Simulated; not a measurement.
Basis sets compared for cis-V(MeOH)2(malonaldehydate)2 (C8H14O6V). Total charge 0; quartet. Geometry PBE-D4/def2-SVP. The program on 2 threads of AMD EPYC 7R13 on a shared host and a share (18 GiB) of an NVIDIA H100 80GB HBM3; times are rough, and most runs start from earlier orbitals.

```
atom    x (Å)    y (Å)    z (Å)
  V1   0.0210  -0.1980   0.0612
  O2   1.6416  -0.8417  -1.2569
  C3   1.7794  -0.2594  -2.5572
  H4   1.3660  -1.7782  -1.3421
  H5   2.5903  -0.7613  -3.1270
  H6   2.0523   0.8017  -2.4018
  H7   0.8241  -0.3019  -3.1219
  O8   0.3204   1.8955  -0.4493
  C9   0.5085   2.8290   0.6281
 H10  -0.4643   2.1546  -0.9727
 H11   0.7729   3.8313   0.2301
 H12   1.3381   2.4288   1.2386
 H13  -0.3954   2.8903   1.2690
 O14  -0.1385  -2.1652   0.3150
 C15   0.4363  -2.8219   1.2690
 C16   1.3128  -2.3098   2.2404
 C17   1.7061  -0.9553   2.3274
 O18   1.3086  -0.0027   1.5659
 H19   0.2104  -3.9131   1.3024
 H20   1.7246  -3.0125   2.9797
 H21   2.4253  -0.6757   3.1325
 O22  -1.1320  -0.1928  -1.5839
 C23  -2.3792   0.1324  -1.6117
 C24  -3.1601   0.5200  -0.5041
 C25  -2.6825   0.5937   0.8220
 O26  -1.4828   0.3654   1.2251
 H27  -2.8740   0.0992  -2.6107
 H28  -4.2195   0.7580  -0.6806
 H29  -3.4103   0.8897   1.6137
```

Single mean-field runs in def2-TZVP are fitted with def2-universal-jkfit.

Binding counts from free atoms (V quartet, O triplet, C triplet, H doublet) in the same basis, without a counterpoise term.

```json
{"level": "PBE-D4/def2-SVP", "functions": "297", "energy (Eh)": "-1707.0077", "HOMO (eV)": "-2.68", "LUMO (eV)": "-2.09", "binding per atom (eV)": "–", "wall time": "4.8 s"}
{"level": "PBE0-D4/def2-SVP", "functions": "297", "energy (Eh)": "-1707.0343", "HOMO (eV)": "-4.21", "LUMO (eV)": "-1.13", "binding per atom (eV)": "4.54", "wall time": "3.9 s"}
```

Question: Estimate the rows for PBE-D4/def2-TZVP (with forces), PBE0-D4/def2-TZVP.

Answer: 
| level | functions | energy (Eh) | HOMO (eV) | LUMO (eV) | binding per atom (eV) | wall time |
| --- | --- | --- | --- | --- | --- | --- |
| PBE-D4/def2-TZVP (with forces) | 563 | -1707.9933 | -2.87 | -2.32 | – | 7 s |
| PBE0-D4/def2-TZVP | 563 | -1708.0092 | -4.33 | -1.33 | – | 9 s |
